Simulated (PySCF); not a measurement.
Isomers of C4H13NSSi2, mass 163.031 u with the commonest isotopes. Method used: PBE0/pcSseg-1 in PySCF (dipole) on a GFN2-xTB geometry, gas phase. One conformer each, none proved a minimum here; rigid rotors.

**Question.** Order these by dipole moment, largest first.
A. `[CH3:1][C:2]1([CH3:3])[CH2:4][NH:5][Si@H:6]1[S:7][SiH3:8]` with N5–Si6–S7–Si8 -65°, C1–C2–C4–N5 -127°, C2–C4–N5–Si6 11°, C4–N5–Si6–S7 -126°, C1–C2–Si6–N5 123°
B. `[CH2:1]=[C:2]([S:3][CH3:4])[Si@H:5]([CH3:6])[SiH2:7][NH2:8]` with C1–C2–S3–C4 -4°, C1–C2–Si5–C6 -129°, C2–Si5–Si7–N8 -171°, Si5–Si7–N8–H -174° and 49°
C. `[CH3:1][S:2][Si@@H:3]1[NH:4][CH2:5][CH2:6][Si@@H:7]1[CH3:8]` with C1–S2–Si3–N4 -78°, S2–Si3–N4–C5 -148°, Si3–N4–C5–C6 48°, N4–C5–C6–Si7 -45°, C5–C6–Si7–C8 149°

**Answer.** A (1.98 D), C (1.74 D), B (1.08 D).

**Question.** Order these by radius of gyration √(Σ m r²/M), smallest first.
A. `[CH2:1]=[C:2]([S:3][CH3:4])[Si@H:5]([CH3:6])[SiH2:7][NH2:8]` with C1–C2–S3–C4 -4°, C1–C2–Si5–C6 -129°, C2–Si5–Si7–N8 -171°, Si5–Si7–N8–H -174° and 49°
B. `[H]/[N:5]=[CH:4]\[C:2]([CH3:1])([CH3:3])[SiH2:6][S:7][SiH3:8]` with C1–C2–C4–N5 -140°, C1–C2–Si6–S7 60°, C2–Si6–S7–Si8 -179°
C. `[CH3:1][C:2]1([CH3:3])[CH2:4][NH:5][Si@H:6]1[S:7][SiH3:8]` with N5–Si6–S7–Si8 -65°, C1–C2–C4–N5 -127°, C2–C4–N5–Si6 11°, C4–N5–Si6–S7 -126°, C1–C2–Si6–N5 123°

**Answer.** C (2.331 Å), A (2.456 Å), B (2.513 Å).

**Question.** Order these by rotational constant C, largest first.
A. `[CH2:1]=[C:2]([S:3][CH3:4])[Si@H:5]([CH3:6])[SiH2:7][NH2:8]` with C1–C2–S3–C4 -4°, C1–C2–Si5–C6 -129°, C2–Si5–Si7–N8 -171°, Si5–Si7–N8–H -174° and 49°
B. `[H]/[N:5]=[CH:4]\[C:2]([CH3:1])([CH3:3])[SiH2:6][S:7][SiH3:8]` with C1–C2–C4–N5 -140°, C1–C2–Si6–S7 60°, C2–Si6–S7–Si8 -179°
C. `[CH3:1][C:2]1([CH3:3])[CH2:4][NH:5][Si@H:6]1[S:7][SiH3:8]` with N5–Si6–S7–Si8 -65°, C1–C2–C4–N5 -127°, C2–C4–N5–Si6 11°, C4–N5–Si6–S7 -126°, C1–C2–Si6–N5 123°

**Answer.** C (617.5 MHz), A (579.5 MHz), B (524.9 MHz).

```tsv
SMILES	point group	Ia (u·Å²)	Ib (u·Å²)	Ic (u·Å²)	κ	μa (D)	μb (D)	μc (D)
CC1(C)CN[Si@H]1S[SiH3]	C1	203.09	750.33	818.41	-0.94	0.52	1.89	0.21
C=C(SC)[Si@H](C)[SiH2]N	C1	263.96	830.47	872.07	-0.96	0.06	0.22	1.05
CS[Si@@H]1NCC[Si@@H]1C	C1	281.53	632.73	825.30	-0.68	0.56	1.63	0.20
[H]/N=C\C(C)(C)[SiH2]S[SiH3]	C1	192.59	904.08	962.90	-0.97	1.82	0.49	0.04
```

Cost: 4 timed runs behind this (PBE0/pcSseg-1 NMR shielding; inputs of 21 atoms) took 77 s to 2.5 min of wall time each, on one thread of various Arm Neoverse and Intel Xeon processors. The hosts were shared, so the times are rough.
